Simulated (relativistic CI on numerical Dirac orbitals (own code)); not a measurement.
## One change at a time: Es⁶⁵⁺

Base calculation: Dirac-Coulomb-Breit CI, separate exchange-only KLI orbitals for each configuration, a model potential for QED, unscaled Slater integrals.

Configuration list (outside the closed core [Ar] 3d10): 4s2.4p4, 4s2.4p3.4d, 4s.4p5, 4p6, 4s2.4p3.4f, 4s.4p4.4d, 4s.4p4.4f, 4s2.4p2.4d.4f, 4s.4p3.4d2, 4p5.4d, 4p5.4f, 4p4.4d2, 4p3.4d3, 4p3.4d2.4f. Double excitations out of closed p, d and f shells are left out; levels of such configurations are missing from the list, as are those of other unlisted configurations, and high levels can miss mixing partners.

Variants: (1) valence Slater integrals scaled by 0.9. Shifts of the energy above 4s2.4p4 3P_2, in eV, for the lowest level and the first level of each name with at least 55 % of one term (blank where a level changes its place among those of its configuration and J or its character, or is not in the variant):

```csv
Level,Base,Δ(1)
4s2.4p4 3P_2,0.000,0.000
4s2.4p4 1S_0,15.160,-1.548
4s2.4p3.4d 3P°_0,249.048,+0.739
4s2.4p4 3P_1,457.671,+0.487
4s2.4p4 1D_2,464.037,-0.126
4s2.4p3.4f 3D_1,632.192,-0.445
4s.4p5 3P°_2,632.636,+2.390
4s2.4p3.4d 3G°_5,796.807,+1.036
4s.4p4.4d 3D_1,899.882,-0.168
4s.4p4.4d 3P_0,908.914,-0.535
```

At this charge energies of transitions that change n are usually good to better than 1 %, and those within a shell (Δn = 0) to a few per cent.

Ionisation energy from the two ground configurations alone: base 4623.45 eV. The NIST ASD value (theoretical) is 4620 eV.

LS names give the leading component of a level, which can be under half, so a name can repeat, a term be missing and a line seem to break the LS rules.

Two timed runs behind this needed 2.5 s of wall time each, on one thread of Arm Neoverse V2. The hosts were shared, so the times are rough.
